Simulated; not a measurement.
Mulliken charges of C2H5BCl2 (`CCB(Cl)Cl`) from PBE/def2-TZVPP (PBE0-D4/def2-TZVP geometry).

| atom | x (Å) | y (Å) | z (Å) | charge (e) |
| --- | --- | --- | --- | --- |
| C1 | -0.583 | -0.671 | 0.898 | -0.230 |
| C2 | 0.477 | 0.210 | 0.255 | -0.196 |
| B3 | 0.296 | 0.581 | -1.246 | 0.196 |
| Cl4 | -1.061 | 0.022 | -2.196 | -0.110 |
| Cl5 | 1.482 | 1.597 | -2.043 | -0.115 |
| H6 | -0.660 | -1.634 | 0.390 | 0.087 |
| H7 | -1.569 | -0.203 | 0.853 | 0.087 |
| H8 | -0.352 | -0.864 | 1.947 | 0.085 |
| H9 | 1.472 | -0.247 | 0.345 | 0.098 |
| H10 | 0.581 | 1.158 | 0.801 | 0.098 |

**Question.** By hand: the dipole of these point charges (1 e Å = 4.8032 D).

**Answer.** Σ q r = (0.022, -0.103, 0.362) e Å, of length 0.377 e Å = 1.81 D.

**Question.** How does the dipole of the full density compare? (Best estimate.)

**Answer.** The program gave: (0.022, -0.077, 0.281) e Å, 1.40 D; the point charges give 1.29 times that, at 1° from its direction.

Point charges leave out the atoms' own dipoles, such as those of lone pairs, and Mulliken's split depends on the basis, so the two needn't agree.

Wall times of runs on this molecule (10 atoms): PBE0-D4/def2-TZVPP single point, 3.2 s; PBE0-D4/def2-TZVP relaxation, 32 s; PBE0-D4/def2-TZVP vibrational analysis, 2.4 min. They ran on 4 threads of Arm Neoverse V1. The hosts were shared, and the program was a development build.
